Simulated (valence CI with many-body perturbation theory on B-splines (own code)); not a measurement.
**Es50+: M1 decay**

Method: configuration interaction combined with many-body perturbation theory (CI+MBPT): three valence electrons over a frozen Dirac-Fock core [Kr] 4d10, radial functions for each j: 8 s, 8 p, 9 d, 9 f, 6 g, 3 h, 2 i, with the one-electron correlation potential Σ1 (screened to all orders), the two-electron term Σ2, the three-electron term Σ3, Breit, model QED; selected single and double excitations, second order for the rest (own B-spline code, finite nucleus).

No measured spectrum was set against this ion. As an estimate, large intervals hold to a few tenths of a per cent, small ones and those within an open d or f shell to about a per cent. Core correlation moves these levels by up to 7800 cm⁻¹, and in measured spectra 5 to 20 % of such shifts remained as error; rates that hang on mixing are uncertain with them. Only levels of the ground parity were solved; by the run's estimate the other parity begins above the list, which can be wrong where configurations are misplaced.

Lines 51 to 100 of 120 in falling wavelength, among levels below 94.575 eV, chosen from the decays that carry over 1 % of a level's rate. Wavelengths and rates use the calculated energies. S is in atomic units (e²a₀⁴ for E2 and M2, e²a₀⁶ for E3), for M1 in squared Bohr magnetons. Weak lines are less certain than strong ones. Lines between different terms over intervals too small for the method are left out, as are lines whose strength nearly cancels. Where a level lies close to another of its J and parity, the split of strength between their lines is uncertain. The highest levels of a list are the least certain.

Levels are named by their leading jj configuration (3d3/2^4 stands for four electrons in 3d with j = 3/2), which in mixed levels can hold well under half, so a name can repeat and another be missing. Letters in brackets count levels of one name in rising energy.

```
λ vac (nm)                       Upper                       Lower  Type   A (s⁻¹)  S (a.u.)
     59.17  (4f5/2 4f7/2^2) J=11/2 [b]  (4f5/2^2 4f7/2) J=11/2 [b]    M1  5.48e+04  5.05e+00
     59.06   (4f5/2 4f7/2^2) J=7/2 [a]   (4f5/2^2 4f7/2) J=5/2 [a]    M1  5.80e+04  3.54e+00
     58.96   (4f5/2^2 4f7/2) J=3/2 [b]             (4f5/2^3) J=5/2    M1  2.76e+04  8.38e-01
     58.69       (4f5/2 4f7/2^2) J=1/2   (4f5/2^2 4f7/2) J=3/2 [b]    M1  8.09e+04  1.21e+00
     58.31       (4f5/2 4f7/2^2) J=1/2       (4f5/2^2 4f7/2) J=1/2    M1  1.05e+04  1.54e-01
     57.34   (4f5/2 4f7/2^2) J=5/2 [a]   (4f5/2^2 4f7/2) J=7/2 [b]    M1  1.43e+04  6.00e-01
     57.01  (4f5/2 4f7/2^2) J=13/2 [b]  (4f5/2^2 4f7/2) J=11/2 [b]    M1  2.39e+04  2.30e+00
     56.58      (4f5/2 4f7/2^2) J=15/2      (4f5/2^2 4f7/2) J=13/2    M1  5.27e+04  5.66e+00
     56.35   (4f5/2 4f7/2^2) J=9/2 [b]   (4f5/2^2 4f7/2) J=7/2 [b]    M1  1.05e+05  6.93e+00
     55.80  (4f5/2 4f7/2^2) J=11/2 [a]      (4f5/2^2 4f7/2) J=13/2    M1  7.94e+03  6.14e-01
     55.73   (4f5/2 4f7/2^2) J=7/2 [b]   (4f5/2^2 4f7/2) J=7/2 [a]    M1  2.26e+04  1.16e+00
     54.69   (4f5/2 4f7/2^2) J=7/2 [b]   (4f5/2^2 4f7/2) J=5/2 [a]    M1  5.04e+04  2.45e+00
     53.97   (4f5/2 4f7/2^2) J=3/2 [a]   (4f5/2^2 4f7/2) J=3/2 [a]    M1  1.32e+05  3.07e+00
     53.49             (4f7/2^3) J=9/2   (4f5/2 4f7/2^2) J=7/2 [b]    M1  5.27e+04  2.99e+00
     53.27   (4f5/2 4f7/2^2) J=3/2 [a]   (4f5/2^2 4f7/2) J=5/2 [a]    M1  1.99e+04  4.46e-01
     52.80   (4f5/2 4f7/2^2) J=3/2 [b]   (4f5/2^2 4f7/2) J=3/2 [b]    M1  4.41e+04  9.63e-01
     52.59   (4f5/2 4f7/2^2) J=3/2 [b]   (4f5/2^2 4f7/2) J=5/2 [b]    M1  2.46e+04  5.31e-01
     52.49   (4f5/2 4f7/2^2) J=3/2 [b]       (4f5/2^2 4f7/2) J=1/2    M1  8.78e+04  1.88e+00
     52.26   (4f5/2 4f7/2^2) J=9/2 [a]   (4f5/2^2 4f7/2) J=9/2 [a]    M1  1.17e+05  6.20e+00
     51.97  (4f5/2 4f7/2^2) J=13/2 [a]  (4f5/2^2 4f7/2) J=11/2 [a]    M1  1.93e+05  1.41e+01
     51.89             (4f7/2^3) J=9/2  (4f5/2 4f7/2^2) J=11/2 [a]    M1  2.65e+04  1.37e+00
     51.50   (4f5/2 4f7/2^2) J=7/2 [a]   (4f5/2^2 4f7/2) J=9/2 [a]    M1  1.35e+03  5.46e-02
     50.31   (4f5/2^2 4f7/2) J=9/2 [a]             (4f5/2^3) J=9/2    M1  8.14e+04  3.84e+00
     49.88             (4f7/2^3) J=9/2   (4f5/2 4f7/2^2) J=7/2 [a]    M1  3.57e+04  1.64e+00
     49.54   (4f5/2 4f7/2^2) J=5/2 [b]   (4f5/2^2 4f7/2) J=3/2 [b]    M1  4.37e+04  1.18e+00
     49.52  (4f5/2 4f7/2^2) J=11/2 [a]   (4f5/2^2 4f7/2) J=9/2 [a]    M1  6.53e+04  3.53e+00
     49.45  (4f5/2 4f7/2^2) J=13/2 [b]      (4f5/2^2 4f7/2) J=15/2    M1  8.90e+03  5.58e-01
     49.36   (4f5/2 4f7/2^2) J=5/2 [b]   (4f5/2^2 4f7/2) J=5/2 [b]    M1  9.28e+04  2.48e+00
     49.20             (4f7/2^3) J=9/2   (4f5/2 4f7/2^2) J=9/2 [a]    M1  8.88e+04  3.92e+00
     49.02   (4f5/2 4f7/2^2) J=5/2 [a]   (4f5/2^2 4f7/2) J=7/2 [a]    M1  3.20e+04  8.38e-01
     48.78   (4f5/2 4f7/2^2) J=5/2 [a]   (4f5/2^2 4f7/2) J=3/2 [a]    M1  3.46e+04  8.92e-01
     48.31            (4f7/2^3) J=15/2  (4f5/2 4f7/2^2) J=13/2 [a]    M1  1.55e+05  1.04e+01
     48.29   (4f5/2 4f7/2^2) J=9/2 [b]   (4f5/2^2 4f7/2) J=7/2 [a]    M1  9.74e+03  4.07e-01
     48.21   (4f5/2 4f7/2^2) J=5/2 [a]   (4f5/2^2 4f7/2) J=5/2 [a]    M1  1.28e+04  3.20e-01
     48.15   (4f5/2 4f7/2^2) J=7/2 [b]   (4f5/2^2 4f7/2) J=9/2 [a]    M1  1.43e+03  4.75e-02
     47.58      (4f5/2 4f7/2^2) J=17/2      (4f5/2^2 4f7/2) J=15/2    M1  5.30e+04  3.81e+00
     47.43       (4f5/2^2 4f7/2) J=1/2             (4f5/2^3) J=3/2    M1  6.23e+04  4.93e-01
     47.34   (4f5/2^2 4f7/2) J=5/2 [b]             (4f5/2^3) J=3/2    M1  3.54e+04  8.36e-01
     47.18   (4f5/2^2 4f7/2) J=3/2 [b]             (4f5/2^3) J=3/2    M1  1.29e+03  2.01e-02
     45.96   (4f5/2 4f7/2^2) J=9/2 [c]   (4f5/2^2 4f7/2) J=9/2 [b]    M1  2.27e+04  8.17e-01
     45.02       (4f5/2 4f7/2^2) J=1/2   (4f5/2^2 4f7/2) J=3/2 [a]    M1  8.11e+03  5.48e-02
     44.85   (4f5/2 4f7/2^2) J=5/2 [b]   (4f5/2^2 4f7/2) J=7/2 [b]    M1  4.18e+04  8.39e-01
     44.26   (4f5/2 4f7/2^2) J=9/2 [a]  (4f5/2^2 4f7/2) J=11/2 [a]    M1  2.01e+04  6.47e-01
     44.13   (4f5/2 4f7/2^2) J=7/2 [c]   (4f5/2^2 4f7/2) J=5/2 [b]    M1  7.70e+04  1.96e+00
     44.05  (4f5/2 4f7/2^2) J=11/2 [b]      (4f5/2^2 4f7/2) J=13/2    M1  8.52e+03  3.24e-01
     44.05   (4f5/2^2 4f7/2) J=7/2 [a]             (4f5/2^3) J=9/2    M1  1.94e+04  4.92e-01
     42.84  (4f5/2 4f7/2^2) J=13/2 [b]      (4f5/2^2 4f7/2) J=13/2    M1  2.44e+04  9.95e-01
     42.28  (4f5/2 4f7/2^2) J=11/2 [a]  (4f5/2^2 4f7/2) J=11/2 [a]    M1  2.36e+04  7.94e-01
     41.83   (4f5/2 4f7/2^2) J=7/2 [d]   (4f5/2^2 4f7/2) J=9/2 [b]    M1  5.44e+04  1.18e+00
     41.67   (4f5/2 4f7/2^2) J=9/2 [c]  (4f5/2^2 4f7/2) J=11/2 [b]    M1  3.26e+04  8.74e-01
```

Timing: the calculation behind this took 1.7 min on one thread of Arm Neoverse V1. The host was shared with other jobs.
